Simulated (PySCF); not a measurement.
C2H6O3Ti

C2H6O3Ti is a small molecule, neutral, singlet. The structure, one conformer, was relaxed in the gas phase by PBE0-D3(BJ)/def2-SVP. No frequency run checks that it is a minimum.

SMILES: C=[CH][Ti]([OH])([OH])[OH]

```
atom   x (Å)   y (Å)   z (Å)
  O1  -0.133   1.164   1.504
 Ti2   0.481   0.691  -0.100
  O3   2.241   0.453  -0.137
  O4  -0.073   1.759  -1.406
  C5  -0.367  -1.150  -0.474
  C6  -1.233  -1.714   0.378
  H7   0.264   1.236   2.376
  H8   2.947   0.705  -0.737
  H9  -0.747   2.438  -1.494
 H10  -0.118  -1.696  -1.398
 H11  -1.523  -1.221   1.313
 H12  -1.699  -2.693   0.191
```

Shieldings: GIAO PBE0/pcSseg-1. Shifts are against computed references at the same level: C TMS (σ 184.4 ppm), H TMS (σ 31.27 ppm). Core levels by delta-SCF with SCAN, pcX-2 on the ionised atom and pcseg-1 elsewhere, spin-free X2C; from the vacuum level, for chosen atoms.

Problem. Give the shieldings and core levels atom by atom.

Solution. 
```
atoms         bonded to  σ (ppm)  δ (ppm)  core level (eV)
   O1        1 Ti + 1 H     -1.5        -        1s 537.76
  Ti2         1 C + 3 O   -444.7        -                -
   O3        1 Ti + 1 H     -1.9        -        1s 537.67
   O4        1 Ti + 1 H      1.6        -        1s 537.66
   C5  1 C + 1 Ti + 1 H    -14.1    198.5        1s 289.08
   C6         1 C + 2 H     42.5    141.9        1s 289.86
   H7               1 O    24.15     7.12                -
   H8               1 O    24.12     7.15                -
   H9               1 O    24.22     7.05                -
  H10               1 C    23.54     7.72                -
  H11               1 C    24.87     6.40                -
  H12               1 C    25.01     6.25                -
```

Values are those of this one static structure; atoms that internal rotation interchanges would show their mean in an NMR spectrum.

The core-hole states of C5, C6 are spin-contaminated (⟨S²⟩ 0.83, 0.79 against 0.75 for a pure doublet), so those values and differences from them are less sure.

Problem. By CAM-B3LYP/def2-SVPD (TDDFT singlets, Tamm-Dancoff triplets, ionisation by delta-SCF), where does absorption start, and what does vertical ionisation take?

Solution. The first singlet with intensity lies at 5.44 eV (f 0.072); what lies below it is dark. The lowest singlet lies at 4.31 eV (f 0.000), the strongest of the first 6 at 5.44 eV (f 0.072), the lowest triplet at 3.91 eV; vertical ionisation takes 9.64 eV.
